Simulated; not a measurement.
Species: Bh3+. Configuration: [Xe] 4f14 5d10 5f14 6s1 6p6 6d4 7d1 (not the ground configuration).

All-electron calculation, Dirac Kohn-Sham, BP86, spin-unpolarised, spherical densities, point nucleus; open shells are shared between the two j in proportion to 2j + 1. Program: a radial shooting solver on a logarithmic mesh with Libxc functionals.

Energy parts (hartree):
| part | energy |
|---|---|
| total | -41882.6682 |
| kinetic | 57880.4596 |
| electron-nucleus | -114116.8522 |
| Hartree | 14998.3614 |
| exchange-correlation | -644.6370 |

Orbitals (lengths in bohr, moments of r in powers of bohr; <r^-3> diverges for s and p1/2; r(max) is where P^2 peaks):
1s1/2: occ. 2; eigenvalue (hartree) -6255.605; r(max) 0.005883; <r^2> 0.0001634; <1/r> 169.8
2s1/2: occ. 2; eigenvalue (hartree) -1244.420; r(max) 0.03760; <r^2> 0.002345; <1/r> 44.62
2p1/2: occ. 2; eigenvalue (hartree) -1204.018; r(max) 0.02534; <r^2> 0.001551; <1/r> 44.30
2p3/2: occ. 4; eigenvalue (hartree) -894.4693; r(max) 0.03652; <r^2> 0.002705; <1/r> 27.22; <r^-3> 62090
3s1/2: occ. 2; eigenvalue (hartree) -329.7565; r(max) 0.1077; <r^2> 0.01541; <1/r> 15.75
3p1/2: occ. 2; eigenvalue (hartree) -311.7390; r(max) 0.09868; <r^2> 0.01362; <1/r> 15.57
3p3/2: occ. 4; eigenvalue (hartree) -237.6461; r(max) 0.1204; <r^2> 0.01962; <1/r> 11.02; <r^-3> 16500
3d3/2: occ. 4; eigenvalue (hartree) -211.5853; r(max) 0.09142; <r^2> 0.01444; <1/r> 10.92; <r^-3> 2979
3d5/2: occ. 6; eigenvalue (hartree) -198.2746; r(max) 0.09686; <r^2> 0.01597; <1/r> 10.19; <r^-3> 2063
4s1/2: occ. 2; eigenvalue (hartree) -92.54621; r(max) 0.2386; <r^2> 0.06965; <1/r> 6.704
4p1/2: occ. 2; eigenvalue (hartree) -84.15684; r(max) 0.2337; <r^2> 0.06828; <1/r> 6.564
4p3/2: occ. 4; eigenvalue (hartree) -63.44476; r(max) 0.2740; <r^2> 0.09295; <1/r> 5.014; <r^-3> 4726
4d3/2: occ. 4; eigenvalue (hartree) -50.95307; r(max) 0.2601; <r^2> 0.08907; <1/r> 4.845; <r^-3> 827.0
4d5/2: occ. 6; eigenvalue (hartree) -47.46801; r(max) 0.2707; <r^2> 0.09625; <1/r> 4.584; <r^-3> 553.3
4f5/2: occ. 6; eigenvalue (hartree) -31.03180; r(max) 0.2230; <r^2> 0.08409; <1/r> 4.362; <r^-3> 148.0
4f7/2: occ. 8; eigenvalue (hartree) -30.02734; r(max) 0.2275; <r^2> 0.08729; <1/r> 4.264; <r^-3> 135.2
5s1/2: occ. 2; eigenvalue (hartree) -23.80324; r(max) 0.4791; <r^2> 0.2753; <1/r> 3.070
5p1/2: occ. 2; eigenvalue (hartree) -20.22262; r(max) 0.4865; <r^2> 0.2897; <1/r> 2.947
5p3/2: occ. 4; eigenvalue (hartree) -14.52771; r(max) 0.5641; <r^2> 0.3932; <1/r> 2.346; <r^-3> 1291
5d3/2: occ. 4; eigenvalue (hartree) -9.47284; r(max) 0.5883; <r^2> 0.4558; <1/r> 2.136; <r^-3> 199.8
5d5/2: occ. 6; eigenvalue (hartree) -8.65072; r(max) 0.6111; <r^2> 0.4947; <1/r> 2.028; <r^-3> 130.8
5f5/2: occ. 6; eigenvalue (hartree) -2.84787; r(max) 0.6793; <r^2> 0.7736; <1/r> 1.609; <r^-3> 23.45
5f7/2: occ. 8; eigenvalue (hartree) -2.69502; r(max) 0.6932; <r^2> 0.8136; <1/r> 1.567; <r^-3> 20.94
6s1/2: occ. 1; eigenvalue (hartree) -5.00987; r(max) 0.9720; <r^2> 1.213; <1/r> 1.326
6p1/2: occ. 2; eigenvalue (hartree) -3.82251; r(max) 1.034; <r^2> 1.428; <1/r> 1.207
6p3/2: occ. 4; eigenvalue (hartree) -2.74851; r(max) 1.231; <r^2> 2.064; <1/r> 0.9584; <r^-3> 229.5
6d3/2: occ. 1.6; eigenvalue (hartree) -1.42885; r(max) 1.504; <r^2> 3.456; <1/r> 0.7306; <r^-3> 22.93
6d5/2: occ. 2.4; eigenvalue (hartree) -1.33669; r(max) 1.580; <r^2> 3.814; <1/r> 0.6914; <r^-3> 14.54
7d3/2: occ. 0.4; eigenvalue (hartree) -0.54536; r(max) 4.038; <r^2> 20.41; <1/r> 0.2941; <r^-3> 3.923
7d5/2: occ. 0.6; eigenvalue (hartree) -0.52907; r(max) 4.179; <r^2> 21.62; <1/r> 0.2860; <r^-3> 2.660

The highest occupied level is 7d5/2 at -14.397 eV. Summed over all electrons, <r^2> = 69.88 bohr^2, which gives a Langevin (diamagnetic) susceptibility term of -55.3 x 10^-6 cm^3/mol.

Timing: the calculation behind this took 0.27 s of wall time on one thread (processor not recorded).
